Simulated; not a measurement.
Es LXXXII, configuration [Ne] 3s2 3p5 7s1 (not the ground configuration).

Calculated with a radial shooting solver on a logarithmic mesh with Libxc functionals: scalar-relativistic Kohn-Sham, BLYP, spin-unpolarised, spherical densities, point nucleus.

Energy parts (eV):
total: -680032.21
kinetic: 876740.07
electron-nucleus: -1605429.04
Hartree: 55664.92
exchange-correlation: -7008.15

Orbitals (lengths in bohr, moments of r in powers of bohr; r(90%) holds 90 % of the orbital's charge):
| orbital | occ. | eigenvalue (eV) | r(90%) | <r^4> | <r^2> |
|---|---|---|---|---|---|
| 1s | 2 | -147077.3 | 0.0227 | 1.298e-07 | 0.0002101 |
| 2s | 2 | -34289.49 | 0.0794 | 0.00001650 | 0.003063 |
| 2p | 6 | -29084.75 | 0.0789 | 0.00001611 | 0.002848 |
| 3s | 2 | -13497.67 | 0.183 | 0.0004738 | 0.01789 |
| 3p | 5 | -12016.23 | 0.191 | 0.0005577 | 0.01912 |
| 7s | 1 | -2094.341 | 1.08 | 0.6481 | 0.7076 |

The highest occupied level is 7s at -2094.3 eV. Summed over all electrons, <r^2> = 0.8626 bohr^2, which gives a Langevin (diamagnetic) susceptibility term of -0.683 x 10^-6 cm^3/mol.

Time and hardware: the calculation behind this took 1.6 s of wall time on one thread (processor not recorded).
